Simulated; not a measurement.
Species: Lr51+. Configuration: [Kr] 4d10 4f6.

Calculated with a radial shooting solver on a logarithmic mesh with Libxc functionals: non-relativistic Kohn-Sham, PBE, spin-polarised, spherical densities, point nucleus; open shells are filled with parallel spins first (spin-orbit coupling, left out, can overturn this in heavy ions); relativity is left out, which matters for an element this heavy.

Energy parts (eV):
| part | energy |
|---|---|
| total | -866735.22 |
| kinetic | 866646.74 |
| electron-nucleus | -1924860.12 |
| Hartree | 203071.65 |
| exchange-correlation | -11593.49 |

Orbitals (lengths in bohr, moments of r in powers of bohr):
| orbital | occ. | eigenvalue (eV) | <r^4> | <r^2> | <1/r> |
|---|---|---|---|---|---|
| 1s up | 1 | -129363.8 | 2.078e-07 | 0.0002874 | 102.4 |
| 1s down | 1 | -129363.8 | 2.078e-07 | 0.0002874 | 102.4 |
| 2s up | 1 | -24879.47 | 0.00003187 | 0.004373 | 24.41 |
| 2s down | 1 | -24878.35 | 0.00003185 | 0.004372 | 24.42 |
| 2p up | 3 | -24232.55 | 0.00001962 | 0.003201 | 24.47 |
| 2p down | 3 | -24231.91 | 0.00001961 | 0.003201 | 24.47 |
| 3s up | 1 | -8180.521 | 0.0009566 | 0.02553 | 9.787 |
| 3s down | 1 | -8164.535 | 0.0009542 | 0.02549 | 9.798 |
| 3p up | 3 | -7862.043 | 0.0008179 | 0.02314 | 9.754 |
| 3p down | 3 | -7847.651 | 0.0008152 | 0.02309 | 9.766 |
| 3d up | 5 | -7269.936 | 0.0005068 | 0.01730 | 9.701 |
| 3d down | 5 | -7259.812 | 0.0005042 | 0.01725 | 9.712 |
| 4s up | 1 | -3641.132 | 0.01401 | 0.1007 | 4.791 |
| 4s down | 1 | -3628.682 | 0.01409 | 0.1010 | 4.779 |
| 4p up | 3 | -3489.295 | 0.01365 | 0.09856 | 4.737 |
| 4p down | 3 | -3476.534 | 0.01374 | 0.09890 | 4.724 |
| 4d up | 5 | -3210.890 | 0.01238 | 0.09201 | 4.634 |
| 4d down | 5 | -3196.939 | 0.01249 | 0.09242 | 4.619 |
| 4f up | 6 | -2843.111 | 0.008881 | 0.07511 | 4.471 |
| 4f down | 0 | -2825.391 | 0.009008 | 0.07558 | 4.462 |

The highest occupied level is 4f up at -2843.1 eV. Spin moment in Bohr magnetons: 6. For comparison, the ionisation energy in NIST's Atomic Spectra Database is 2780 eV (theoretical). In exact Kohn-Sham theory the highest level is minus the ionisation energy, but local and semilocal functionals leave it too shallow, through self-interaction and a potential that decays too fast; potentials with the right tail come closer. The density falls to 0.001 e/bohr^3 at r = 0.85 bohr. The spin density at the nucleus is -11.70 e/bohr^3 (1s 0.03, 2s -5.77, 3s -23.57, 4s 17.61). The electron density at the nucleus is 7.911e+05 e/bohr^3. Summed over all electrons, <r^2> = 2.558 bohr^2, which gives a Langevin (diamagnetic) susceptibility term of -2.03 x 10^-6 cm^3/mol.

Run time: the run behind this took 0.16 s (wall time) on one thread (processor not recorded).
